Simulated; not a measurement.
Species: the francium ion Fr+. Configuration: [Rn].

Method: Dirac Kohn-Sham, PBE, spin-unpolarised, spherical densities, finite nucleus; Fermi nuclear charge, rms radius 5.6951 fm; computed with a radial shooting solver on a logarithmic mesh with Libxc functionals.

Energy parts (hartree):
part                       energy
total                 -24318.2418
kinetic                28950.0179
electron-nucleus      -62039.5652
Hartree                 9204.0451
exchange-correlation    -432.7396

Orbitals (lengths in bohr, moments of r in powers of bohr):
orbital,occ.,eigenvalue (hartree),<1/r>
1s1/2,2,-3715.575,111.3
2s1/2,2,-679.2517,27.82
2p1/2,2,-654.2101,27.79
2p3/2,4,-547.3156,21.36
3s1/2,2,-167.6657,10.17
3p1/2,2,-156.2035,10.09
3p3/2,4,-131.9491,8.398
3d3/2,4,-113.2624,8.300
3d5/2,6,-108.2074,7.941
4s1/2,2,-40.69822,4.345
4p1/2,2,-35.60769,4.237
4p3/2,4,-29.47234,3.654
4d3/2,4,-21.21595,3.467
4d5/2,6,-20.07422,3.341
4f5/2,6,-9.28201,3.043
4f7/2,8,-9.00202,2.996
5s1/2,2,-8.29773,1.873
5p1/2,2,-6.42656,1.758
5p3/2,4,-5.11267,1.545
5d3/2,4,-2.40715,1.300
5d5/2,6,-2.22474,1.254
6s1/2,2,-1.23047,0.7420
6p1/2,2,-0.76388,0.6336
6p3/2,4,-0.59450,0.5489

The highest occupied level is 6p3/2 at -16.177 eV. The electron density at the nucleus is 4.087e+06 e/bohr^3. Summed over all electrons, <r^2> = 65.38 bohr^2, which gives a Langevin (diamagnetic) susceptibility term of -51.8 x 10^-6 cm^3/mol. The density falls to 0.001 e/bohr^3 at r = 4.22 bohr. For comparison, the ionisation energy in NIST's Atomic Spectra Database is 22 eV (semi-empirical). In exact Kohn-Sham theory the highest level is minus the ionisation energy, but local and semilocal functionals leave it too shallow, through self-interaction and a potential that decays too fast; potentials with the right tail come closer.

Time and hardware: the run behind this took 0.18 s of wall time on one thread (processor not recorded).
